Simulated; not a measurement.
Results of a calculation; reference values are marked as such.
Task: Fm3+, configuration [Rn] 5f11. Code: a radial shooting solver on a logarithmic mesh with Libxc functionals. Model: Dirac Kohn-Sham, XLYP, spin-unpolarised, spherical densities, finite nucleus; open shells are shared between the two j in proportion to 2j + 1; Fermi nuclear charge, rms radius 5.89 fm (estimated from 0.836 A^(1/3) + 0.57 fm).

Spin-orbit splittings of the eigenvalues, e(l+1/2) - e(l-1/2), with zeta = 2 splitting/(2l+1) and mean radii in bohr:

| shell | occ. | splitting (eV) | zeta (eV) | <r> j=l-1/2 | <r> j=l+1/2 |
|---|---|---|---|---|---|
| 2p | 6 | 5848 | 3899 | 0.03950 | 0.05088 |
| 3p | 6 | 1377 | 917.7 | 0.1208 | 0.1412 |
| 3d | 10 | 264.5 | 105.8 | 0.1211 | 0.1270 |
| 4p | 6 | 373.7 | 249.1 | 0.2760 | 0.3148 |
| 4d | 10 | 66.34 | 26.54 | 0.3084 | 0.3195 |
| 4f | 14 | ? | ? | 0.3022 | 0.3075 |
| 5p | 6 | 96.94 | 64.63 | 0.5839 | 0.6653 |
| 5d | 10 | 14.37 | 5.748 | 0.7267 | 0.7544 |
| 5f | 11 | 2.086 | 0.5960 | 1.049 | 1.082 |
| 6p | 6 | 15.66 | 10.44 | 1.373 | 1.625 |

Estimate the 4f splitting.

Result: 18.43 eV (zeta = 5.265 eV).

The calculation behind this took 0.21 s (wall time) on one thread (processor not recorded).
